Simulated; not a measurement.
input.yaml

```yaml
crystal:
  periodic: [false, false, false]
  atoms:
    - { symbol: Al, position_ang: [-1.207886, 0.279631, -1.690074] }
    - { symbol: Cl, position_ang: [0.96474, 0.261007, -2.060486] }
    - { symbol: H, position_ang: [-1.952122, -1.068993, -2.012314] }
    - { symbol: H, position_ang: [-1.825941, 1.690112, -1.376835] }
    - { symbol: H, position_ang: [-0.083766, -0.436378, 1.565138] }
    - { symbol: O, position_ang: [-1.002927, -0.624556, 1.320543] }
    - { symbol: H, position_ang: [2.082667, 0.089205, 0.311961] }
    - { symbol: O, position_ang: [2.059823, 0.219185, 1.271201] }
    - { symbol: H, position_ang: [-1.047054, -1.58755, 1.317426] }
    - { symbol: H, position_ang: [2.012566, 1.178437, 1.353239] }
basis:
  gaussian: { orbitals: def2-SVP }
hamiltonian:
  xc: r2scanh
relax:
  f_tol: 0.03
  max_steps: 50
```

Command:

```bash
$ dft run input.yaml --threads 2 --pin off --max-ram 3072MiB --backend cpu --events-out ev --progress --plain --runs-dir out
```

Hardware: 2 threads of Arm Neoverse V2, on a shared host.

Q: Roughly how long does this run take, and how much memory?

A: 50 s, with a peak of 0.21 GiB, for 17 ionic steps.
